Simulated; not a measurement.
Reactions of CH₅B₂ClO (`BB(Cl)OC`).

Isolated molecules relaxed with PBE0-D4/def2-TZVP; ΔE leaves out vibrations. CBS: MP2 limit from def2 TZ/QZ plus the TZ coupled-cluster correction, frozen cores. This one scheme is used for every species. Each species was taken in one conformer, which may not be the lowest.

(1) Order these by ΔE at CCSD(T)/CBS, lowest first. (Best estimate.)
A. `BB(Cl)OC` + `CON` → `BN` + `COB(Cl)OC`
B. `BB(Cl)OC` + CH₄ → `BB(C)Cl` + CH₃OH
C. `BB(Cl)OC` + `BCS` → `BBCl` + `COBCS`
D. `BB(Cl)OC` + `COC[SiH2]F` → `COB(Cl)OC` + `BC[SiH2]F`
E. `BB(Cl)OC` + `O[SiH](F)[SiH3]` → `COB(F)Cl` + `B[SiH](O)[SiH3]`
F. `BB(Cl)OC` + HCl → `COB(Cl)Cl` + BH₃
G. `BB(Cl)OC` + CH₃OH → `COB(Cl)OC` + BH₃
H. `BB(Cl)OC` → `BBCl` + `C=O`

Largest T1 diagnostic: 0.015, for `C=O`.

Answers

(1) A (-5.32 eV), D (-2.85 eV), G (-1.48 eV), F (-0.95 eV), C (-0.25 eV), E (+0.17 eV), B (+1.37 eV), H (+2.52 eV).

Wall times of runs on species here: PBE0-D4/def2-TZVP vibrational analysis (16 runs), 1.5 s to 5 min each. They ran on 2 to 4 threads of various AMD EPYC and Arm Neoverse processors (where recorded). Some shared hosts; development build.
